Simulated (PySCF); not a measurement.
Constitutional isomers with formula CH5BSi. All species are isolated molecules in the gas phase. One relaxed conformer stands for each flexible species; it need not be the lowest. Strings in code marks are SMILES.

The dipole moment from two functionals at the same geometries (B3LYP-D3(BJ)/def2-TZVP), both in PySCF: PBE-D3(BJ)/def2-TZVP and B3LYP-D3(BJ)/def2-TZVP. B3LYP has the VWN-RPA correlation part, as in Gaussian. 

```tsv
species	B3LYP-D3(BJ)/def2-TZVP (D)
`B1C[SiH2]1`	0.92
`CB=[SiH2]`	2.51
`B=C[SiH3]`	1.00
`C=B[SiH3]`	0.41
```

Question: What does PBE-D3(BJ)/def2-TZVP give for each?

Answer: 
- `B1C[SiH2]1`: 0.96
- `CB=[SiH2]`: 2.49
- `B=C[SiH3]`: 0.86
- `C=B[SiH3]`: 0.34
Over these rows, drawn at random from the members with no instability flagged (it was tested for open shells, ions and some series alone), PBE minus B3LYP-D3(BJ): mean -0.05 D, from -0.13 D to +0.05 D.
